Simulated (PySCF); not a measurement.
From r²SCAN to CCSD(T): MAt along the fifth-period p block

r²SCAN and CCSD(T) in PySCF with def2-SVP on every atom (core potentials on In, Sn, Sb, Te, At), for the lowest determinant that a PBE0 search found; no spin–orbit coupling.

| molecule | state (unpaired electrons) | r²SCAN Re (Å) | r²SCAN ωe (cm⁻¹) | r²SCAN De (eV) | CCSD(T) Re (Å) | CCSD(T) ωe (cm⁻¹) | CCSD(T) De (eV) |
| --- | --- | --- | --- | --- | --- | --- | --- |
| InAt | singlet (closed shell) | 2.872 | 154 | 3.45 | 2.887 | 155 | 3.15 |
| SnAt | doublet (π ↑) | 2.826 | 170 | 2.85 | 2.852 | 167 | 2.41 |
| SbAt | triplet (π ↑↑) | 2.801 | 179 | 2.16 | ? | ? | ? |
| TeAt | doublet (π ↑) | 2.775 | 185 | 1.98 | 2.821 | 174 | 1.46 |

(1) Estimate the CCSD(T) values of SbAt by adding the mean shift from r²SCAN to CCSD(T) of the other rows, and compare with the calculation.

(2) What are the mean differences of r²SCAN from CCSD(T) over the whole series?

In a basis of this size CCSD(T) is itself not converged; it tends to give bonds that are too long and too weak.

Correlated steps freeze 8 core orbitals. Correlated levels converge slowly with the basis: in double zeta they bind strong bonds too weakly, by up to about 1 eV, and carry superposition errors of some tenths. Spin–orbit coupling is left out, which matters for elements this heavy, above all for dissociation energies. Where the molecule has an RHF reference, its open-shell atoms are computed with UHF. States were picked by a PBE0 search and need not be the measured ground states.

Results:

(1) The mean shifts are +2.9 pm, -4 cm⁻¹ and -0.42 eV, which give 2.830 Å, 175 cm⁻¹ and 1.74 eV. CCSD(T)/def2-SVP gives Re = 2.848 Å, ωe = 169 cm⁻¹, De = 1.59 eV.

(2) Re -3.3 pm, ωe +6 cm⁻¹, De +0.46 eV.
